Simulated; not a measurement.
Reactions of CH3Cl3GeO (`C[O][Ge]([Cl])([Cl])[Cl]`).

Computed with an electronic-structure code on PBE0-D4/def2-TZVP structures; ΔE is electronic, products minus reactants. CBS: MP2 limit from def2 TZ/QZ plus the TZ coupled-cluster correction, frozen cores. This one scheme is used for every species, atoms too. For atomizations the MP2-based limit and the directly extrapolated one differ by several kJ/mol either way, and by 10 to 25 for some Ge, Se and Sn compounds, so smaller differences from it don't rank the levels. Open shells (•) are unrestricted, without spin–orbit coupling. Spin–orbit coupling would lower the free atoms: a little for C, Cl, O; clearly for Ge. def2 core potentials past Kr. Bonds to Ge, I are less sure, by a few kJ/mol each and by 10 to 20 or more in all where they break to atoms, as the def2 sets lack core-valence functions. Scalar relativity is left out up to krypton. One conformer a species, not always the lowest.

(1) Order these by ΔE at CCSD(T)/CBS, lowest first. (Best estimate.)
A. `C[O][Ge]([Cl])([Cl])[Cl]` + HI → `[Cl][Ge]([Cl])([Cl])[I]` + CH₃OH
B. `C[O][Ge]([Cl])([Cl])[Cl]` → C• + 3 Cl• + Ge• + 3 H• + O•
C. `C[O][Ge]([Cl])([Cl])[Cl]` → `[Cl][GeH]([Cl])[Cl]` + `C=O`
D. `C[O][Ge]([Cl])([Cl])[Cl]` + H₂O → `C[O][Ge]([OH])([Cl])[Cl]` + HCl
E. `C[O][Ge]([Cl])([Cl])[Cl]` + `NB(Cl)Cl` → `CNB(Cl)Cl` + `[OH][Ge]([Cl])([Cl])[Cl]`
F. `C[O][Ge]([Cl])([Cl])[Cl]` + H₂S → `C[O][Ge]([SH])([Cl])[Cl]` + HCl

Largest T1 diagnostic: 0.015, for `C=O`.

## Answers

(1) A (-34.7 kJ/mol), E (-21.1 kJ/mol), F (+17.2 kJ/mol), D (+30.2 kJ/mol), C (+147.0 kJ/mol), B (+3083.0 kJ/mol).

Wall times of runs on species here (2 to 10 atoms): PBE0-D4/def2-TZVP relaxation (14 runs), 0.6 to 51 s each on 2 to 4 threads, plus one NVIDIA H100 GPU for 2 of the runs; PBE0-D4/def2-TZVP vibrational analysis (12 runs), 0.8 s to 5 min each on 2 to 4 threads. They ran on various AMD EPYC and Arm Neoverse processors (where recorded). Some hosts and some GPUs were shared, so the times are rough. The program was a development build.
